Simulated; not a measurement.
(1) Predict a relaxed structure of GaH2(iPr) (C₃H₉Ga), charge 0, singlet, at PBE0-D4/def2-SVP.

Results:

(1) 
```xyz
13

Ga    1.174   -0.750    1.262
H     2.739   -0.803    1.453
H     0.249   -1.566    2.251
C     0.303    0.276   -0.204
C    -0.795    1.189    0.337
C    -0.249   -0.696   -1.248
H     1.079    0.898   -0.683
H    -0.410    1.943    1.043
H    -1.579    0.617    0.862
H    -1.295    1.739   -0.481
H    -0.745   -0.152   -2.073
H     0.536   -1.322   -1.703
H    -1.006   -1.374   -0.817
```
 This is one stationary point.

Timing: the PBE0-D4/def2-SVP relaxation behind this (13 atoms in its input) needed 11 s on 4 threads of Arm Neoverse V1. The host was shared with other jobs. The program was a development build.
